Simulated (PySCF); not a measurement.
Isomers of C7H13Ga, mass 166.027 u with the commonest isotopes. Method: PBE0-D3(BJ)/def2-SVP geometry optimisation, gas phase (PySCF). One conformer each, none proved a minimum here; rigid rotors.

Question: Order these by out-of-plane moment Σ m c² = (Ia + Ib − Ic)/2, smallest first.
A. `[CH2:1]=[CH:2][CH2:3][Ga:4]1[CH2:5][CH2:6][CH2:7][CH2:8]1` with C1–C2–C3–Ga4 -83°, C2–C3–Ga4–C5 96°, C3–Ga4–C5–C6 -158°, Ga4–C5–C6–C7 -36°, C5–C6–C7–C8 52°, C6–C7–C8–Ga4 -36°
B. `[CH2:1]1[CH2:2][GaH:3][C@@H:4]([CH:5]2[CH2:6][CH2:7]2)[CH2:8]1` with Ga3–C4–C5–C6 73°, C8–C1–C2–Ga3 37°, C1–C2–Ga3–C4 -13°, C2–Ga3–C4–C5 -140°, C4–C5–C6–C7 113°
C. `[CH2:1]1[CH2:2][CH2:3][Ga:4]([CH:5]2[CH2:6][CH2:7]2)[CH2:8]1` with C3–Ga4–C5–C6 -141°, C8–C1–C2–C3 52°, C1–C2–C3–Ga4 -36°, C2–C3–Ga4–C5 -168°, Ga4–C5–C6–C7 -109°

Answer: C (28.86 u·Å²), B (38.03 u·Å²), A (69.32 u·Å²).

Question: Order these by rotational constant A, smallest first.
A. `[CH2:1]1[CH2:2][CH2:3][Ga:4]([CH:5]2[CH2:6][CH2:7]2)[CH2:8]1` with C3–Ga4–C5–C6 -141°, C8–C1–C2–C3 52°, C1–C2–C3–Ga4 -36°, C2–C3–Ga4–C5 -168°, Ga4–C5–C6–C7 -109°
B. `[CH2:1]1[CH2:2][GaH:3][C@@H:4]([CH:5]2[CH2:6][CH2:7]2)[CH2:8]1` with Ga3–C4–C5–C6 73°, C8–C1–C2–Ga3 37°, C1–C2–Ga3–C4 -13°, C2–Ga3–C4–C5 -140°, C4–C5–C6–C7 113°
C. `[CH2:1]=[CH:2][CH2:3][Ga:4]1[CH2:5][CH2:6][CH2:7][CH2:8]1` with C1–C2–C3–Ga4 -83°, C2–C3–Ga4–C5 96°, C3–Ga4–C5–C6 -158°, Ga4–C5–C6–C7 -36°, C5–C6–C7–C8 52°, C6–C7–C8–Ga4 -36°

Answer: B (2457 MHz), C (2896 MHz), A (3858 MHz).

Question: Order these by dipole moment, smallest first.
A. `[CH2:1]1[CH2:2][GaH:3][C@@H:4]([CH:5]2[CH2:6][CH2:7]2)[CH2:8]1` with Ga3–C4–C5–C6 73°, C8–C1–C2–Ga3 37°, C1–C2–Ga3–C4 -13°, C2–Ga3–C4–C5 -140°, C4–C5–C6–C7 113°
B. `[CH2:1]1[CH2:2][CH2:3][Ga:4]([CH:5]2[CH2:6][CH2:7]2)[CH2:8]1` with C3–Ga4–C5–C6 -141°, C8–C1–C2–C3 52°, C1–C2–C3–Ga4 -36°, C2–C3–Ga4–C5 -168°, Ga4–C5–C6–C7 -109°
C. `[CH2:1]=[CH:2][CH2:3][Ga:4]1[CH2:5][CH2:6][CH2:7][CH2:8]1` with C1–C2–C3–Ga4 -83°, C2–C3–Ga4–C5 96°, C3–Ga4–C5–C6 -158°, Ga4–C5–C6–C7 -36°, C5–C6–C7–C8 52°, C6–C7–C8–Ga4 -36°

Answer: A (0.28 D), C (0.66 D), B (0.82 D).

```json
{"SMILES": "C1C[CH2][Ga]([CH]2CC2)[CH2]1", "point group": "C1", "Ia (u·Å²)": "131.00", "Ib (u·Å²)": "557.53", "Ic (u·Å²)": "630.80", "κ": "-0.93", "μa (D)": "0.79", "μb (D)": "0.22", "μc (D)": "0.01"}
{"SMILES": "C1[CH2][GaH][C@@H](C2CC2)C1", "point group": "C1", "Ia (u·Å²)": "205.72", "Ib (u·Å²)": "489.38", "Ic (u·Å²)": "619.02", "κ": "-0.74", "μa (D)": "0.20", "μb (D)": "0.11", "μc (D)": "0.17"}
{"SMILES": "C=C[CH2][Ga]1[CH2]CC[CH2]1", "point group": "C1", "Ia (u·Å²)": "174.49", "Ib (u·Å²)": "528.43", "Ic (u·Å²)": "564.28", "κ": "-0.94", "μa (D)": "0.34", "μb (D)": "0.41", "μc (D)": "0.38"}
```

Time and hardware: 3 timed runs behind this (PBE0-D3(BJ)/def2-SVP geometry optimisation; inputs of 21 atoms) took 2.4 to 17 min of wall time each, on one thread of AMD EPYC 7R43 or Arm Neoverse N1 (where recorded). Some hosts were shared with other jobs, which can slow a run.
